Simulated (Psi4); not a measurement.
F5Ta, charge -1, doublet, geometry from GFN2-xTB (such geometries of metal compounds can be far from the true shape) (the multiplicity is a formal guess) (core potentials on Ta) (a gas-phase anion, which may not be bound at this level).

Input for Psi4:
```
memory 2 GB

molecule mol {
-1 2
Ta    0.109025    0.109659   -0.044668
F     1.391611   -0.549332    1.127382
F    -1.045484    0.897469   -1.269192
F    -0.442568    1.323911    1.249291
F     0.788695   -0.975774   -1.391101
F    -1.576569   -1.585728    0.645929
}

set {
  basis def2-svp
  reference uks
}

energy('blyp')
print_variables()
```

What does this run give for the nuclear repulsion energy, number of basis functions, <S^2>?


| Item | Value |
|---|---|
| nuclear repulsion energy | 300.4861 Eh |
| number of basis functions | 102 |
| <S^2> | 0.751 |

A gas-phase anion may not be bound at this level; its values then depend on the basis.

These values belong to the state on which the SCF converged, which isn't shown to be the lowest.
